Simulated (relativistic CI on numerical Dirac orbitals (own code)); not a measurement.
No⁷⁹⁺: computed level list

Calculated at this level of theory: Dirac-Coulomb-Breit CI, KLI orbitals optimised for each configuration, model QED, unscaled Slater integrals (own radial code, finite nucleus).

Configuration list (outside the closed core [Ne]): 3s2 3p6 3d5, 3s2 3p5 3d6, 3s2 3p4 3d7, 3s 3p6 3d6, 3p6 3d7, 3s 3p5 3d7, 3s2 3p6 3d4 4s, 3s2 3p6 3d4 4p, 3s2 3p4 3d6 4s, 3s2 3p6 3d4 4d, 3s2 3p5 3d5 4s, 3s2 3p6 3d4 4f, 3s2 3p4 3d6 4p, 3s2 3p5 3d5 4p, 3s2 3p6 3d3 4s2, 3s 3p5 3d6 4s, 3s2 3p6 3d3 4s 4p, 3s 3p5 3d6 4p, 3s 3p6 3d5 4s, 3s2 3p5 3d4 4s2. Levels of other configurations are missing.

The lowest level is 3s2 3p6 3d5 2D_5/2, with 29 % of that term; Hund's rules for 3s2 3p6 3d5 give 6S with J = 5/2, of which the calculation keeps J, while another term leads.

| No. | Configuration | Term | J | E (eV) | % | Next component (%) | Lifetime (s) |
| --- | --- | --- | --- | --- | --- | --- | --- |
| 1 | 3s2 3p6 3d5 | 2D | 5/2 | 0.00 | 29 | 21 4P |  |
| 2 | 3s2 3p6 3d5 | 6S | 5/2 | 303.54 | 27 | 26 4P | 2.49e-09 |
| 3 | 3s2 3p6 3d5 | 2H | 11/2 | 318.39 | 48 | 26 4G |  |
| 4 | 3s2 3p6 3d5 | 4G | 7/2 | 318.83 | 29 | 27 2F | 6.08e-09 |
| 5 | 3s2 3p6 3d5 | 4D | 3/2 | 323.55 | 36 | 25 4P | 2.91e-09 |
| 6 | 3s2 3p6 3d5 | 2G | 9/2 | 329.37 | 39 | 23 4F | 9.43e-06 |
| 7 | 3s2 3p6 3d5 | 2D | 5/2 | 336.81 | 43 | 22 2F | 3.93e-07 |
| 8 | 3s2 3p6 3d5 | 2F | 7/2 | 342.79 | 39 | 38 2G | 9.12e-08 |
| 9 | 3s2 3p6 3d5 | 2S | 1/2 | 346.91 | 38 | 30 4P | 2.31e-06 |
| 10 | 3s2 3p6 3d5 | 2D | 3/2 | 374.69 | 68 | 14 4F | 7.04e-08 |
| 11 | 3s2 3p6 3d5 | 6S | 5/2 | 620.97 | 41 | 26 4G | 1.41e-09 |
| 12 | 3s2 3p6 3d5 | 4G | 11/2 | 632.25 | 52 | 48 2I | 3.56e-09 |
| 13 | 3s2 3p6 3d5 | 4D | 7/2 | 634.17 | 52 | 43 4G | 2.39e-09 |
| 14 | 3s2 3p6 3d5 | 4G | 9/2 | 636.15 | 66 | 34 2G | 3.56e-09 |
| 15 | 3s2 3p6 3d5 | 2I | 13/2 | 637.82 | 100 |  | 1.91e-08 |
| 16 | 3s2 3p6 3d5 | 4D | 1/2 | 647.59 | 80 | 19 2S | 1.89e-09 |
| 17 | 3s2 3p6 3d5 | 4P | 3/2 | 648.44 | 54 | 36 4F | 1.58e-09 |
| 18 | 3s2 3p6 3d5 | 2F | 5/2 | 648.87 | 43 | 34 4D | 2.68e-09 |
| 19 | 3s2 3p6 3d5 | 2H | 9/2 | 655.62 | 54 | 46 4F | 2.61e-09 |
| 20 | 3s2 3p6 3d5 | 2G | 7/2 | 659.23 | 61 | 35 2F | 7.59e-09 |
| 21 | 3s2 3p6 3d5 | 2D | 3/2 | 663.21 | 81 | 19 4D | 6.03e-09 |
| 22 | 3s2 3p6 3d5 | 4F | 5/2 | 664.92 | 66 | 27 2D | 2.24e-09 |
| 23 | 3s2 3p6 3d5 | 2G | 7/2 | 673.37 | 50 | 30 2F | 5.01e-09 |
| 24 | 3s2 3p6 3d5 | 4P | 1/2 | 674.82 | 52 | 46 2P | 3.42e-09 |
| 25 | 3s2 3p6 3d5 | 2G | 9/2 | 687.23 | 82 | 10 4F | 9.06e-09 |
| 26 | 3s2 3p6 3d5 | 2P | 3/2 | 712.40 | 74 | 23 2D | 9.01e-09 |
| 27 | 3s2 3p6 3d5 | 2D | 5/2 | 719.82 | 83 | 9 2F | 6.41e-09 |
| 28 | 3s2 3p5 3d6 | 4G° | 11/2 | 792.53 | 44 | 24 6F° | 1.76e-11 |
| 29 | 3s2 3p5 3d6 | 2D° | 5/2 | 806.04 | 32 | 22 4P° | 1.46e-11 |
| 30 | 3s2 3p5 3d6 | 4F° | 9/2 | 808.16 | 39 | 26 2G° | 1.65e-11 |
| 31 | 3s2 3p5 3d6 | 4D° | 7/2 | 814.71 | 37 | 26 2F° | 1.38e-12 |
| 32 | 3s2 3p5 3d6 | 2P° | 1/2 | 825.08 | 43 | 21 4D° | 1.64e-11 |
| 33 | 3s2 3p5 3d6 | 4D° | 7/2 | 846.21 | 30 | 30 2F° | 4.27e-13 |
| 34 | 3s2 3p5 3d6 | 2P° | 3/2 | 858.81 | 37 | 18 4D° | 5.79e-12 |
| 35 | 3s2 3p5 3d6 | 2D° | 5/2 | 877.39 | 29 | 22 2F° | 1.27e-13 |
| 36 | 3s2 3p5 3d6 | 2P° | 3/2 | 878.98 | 28 | 24 2D° | 1.48e-13 |
| 37 | 3s2 3p6 3d5 | 4P | 5/2 | 955.26 | 31 | 24 2F | 1.05e-09 |
| 38 | 3s2 3p6 3d5 | 2H | 11/2 | 968.85 | 52 | 27 2I | 2.03e-09 |
| 39 | 3s2 3p6 3d5 | 2F | 7/2 | 969.17 | 28 | 25 4G | 1.50e-09 |
| 40 | 3s2 3p6 3d5 | 4D | 3/2 | 974.61 | 33 | 25 2D | 1.21e-09 |
| 41 | 3s2 3p6 3d5 | 2G | 9/2 | 980.69 | 46 | 21 4F | 2.10e-09 |
| 42 | 3s2 3p6 3d5 | 2D | 5/2 | 988.52 | 52 | 23 2F | 2.02e-09 |
| 43 | 3s2 3p6 3d5 | 2G | 7/2 | 994.16 | 44 | 37 2F | 2.07e-09 |
| 44 | 3s2 3p6 3d5 | 2S | 1/2 | 1002.89 | 40 | 34 2P | 2.08e-09 |
| 45 | 3s2 3p6 3d5 | 2D | 3/2 | 1029.45 | 72 | 14 2P | 1.87e-09 |
| 46 | 3s2 3p5 3d6 | 6F° | 11/2 | 1104.51 | 46 | 20 2H° | 1.26e-11 |
| 47 | 3s2 3p5 3d6 | 6F° | 9/2 | 1107.80 | 37 | 19 4F° | 6.97e-12 |
| 48 | 3s2 3p5 3d6 | 4H° | 13/2 | 1109.88 | 67 | 23 4I° | 6.29e-12 |
| 49 | 3s2 3p5 3d6 | 4P° | 5/2 | 1120.25 | 24 | 17 2F° | 3.12e-12 |
| 50 | 3s2 3p5 3d6 | 4I° | 15/2 | 1120.26 | 64 | 36 2K° | 3.47e-11 |
| 51 | 3s2 3p5 3d6 | 2D° | 3/2 | 1120.67 | 30 | 26 4F° | 3.58e-12 |
| 52 | 3s2 3p5 3d6 | 4F° | 7/2 | 1120.99 | 33 | 20 6D° | 1.03e-12 |
| 53 | 3s2 3p5 3d6 | 6D° | 9/2 | 1123.28 | 22 | 21 4F° | 9.64e-13 |
| 54 | 3s2 3p5 3d6 | 2F° | 7/2 | 1126.48 | 35 | 18 4D° | 2.13e-12 |
| 55 | 3s2 3p5 3d6 | 2I° | 13/2 | 1132.92 | 46 | 43 4H° | 1.05e-12 |
| 56 | 3s2 3p5 3d6 | 4P° | 1/2 | 1134.82 | 35 | 25 4D° | 5.55e-12 |
| 57 | 3s2 3p5 3d6 | 4G° | 11/2 | 1135.53 | 41 | 26 4H° | 8.91e-13 |
| 58 | 3s2 3p5 3d6 | 2G° | 9/2 | 1136.98 | 33 | 28 4F° | 2.40e-12 |
| 59 | 3s2 3p5 3d6 | 2P° | 3/2 | 1139.60 | 25 | 25 4D° | 1.27e-12 |
| 60 | 3s2 3p5 3d6 | 4D° | 7/2 | 1143.46 | 30 | 17 2F° | 5.64e-12 |
| 61 | 3s2 3p5 3d6 | 4D° | 5/2 | 1151.59 | 20 | 17 2F° | 3.61e-13 |
| 62 | 3s2 3p5 3d6 | 4G° | 9/2 | 1157.14 | 36 | 34 2G° | 2.04e-12 |
| 63 | 3s2 3p5 3d6 | 4D° | 5/2 | 1159.30 | 41 | 13 4P° | 5.23e-13 |
| 64 | 3s2 3p5 3d6 | 2P° | 3/2 | 1159.48 | 33 | 26 4D° | 7.83e-13 |
| 65 | 3s2 3p5 3d6 | 2H° | 11/2 | 1167.45 | 58 | 25 4G° | 1.54e-11 |
| 66 | 3s2 3p5 3d6 | 2F° | 7/2 | 1168.76 | 40 | 23 2G° | 4.50e-13 |
| 67 | 3s2 3p5 3d6 | 2F° | 5/2 | 1171.68 | 26 | 20 2D° | 3.24e-13 |
| 68 | 3s2 3p5 3d6 | 2F° | 7/2 | 1172.63 | 24 | 24 4D° | 3.94e-13 |
| 69 | 3s2 3p5 3d6 | 2D° | 3/2 | 1175.28 | 41 | 15 4P° | 5.01e-13 |
| 70 | 3s2 3p5 3d6 | 4P° | 1/2 | 1178.56 | 33 | 27 4D° | 2.75e-13 |

Energies count from the lowest computed level; ° marks odd parity; lifetimes are radiative, by E1, M1, E2, M2 decay to levels of this space only; some are left blank where a channel outside the calculation adds to the decay or the decay crosses a small, uncertain gap.

The mean weight of the leading LS term, summed over parents, in these 70 levels is 45 %, and that of the leading jj configuration (from the same eigenvectors) 99 %, so jj coupling describes them better and the LS labels are nominal.

At this charge energies of transitions that change n are usually good to better than 1 %, and those within a shell (Δn = 0) to a few per cent.

LS names give the leading component of a level, which can be under half, so a name can repeat, a term be missing and a line seem to break the LS rules.

Run time: the run behind this took 19 s on one thread (processor not recorded).
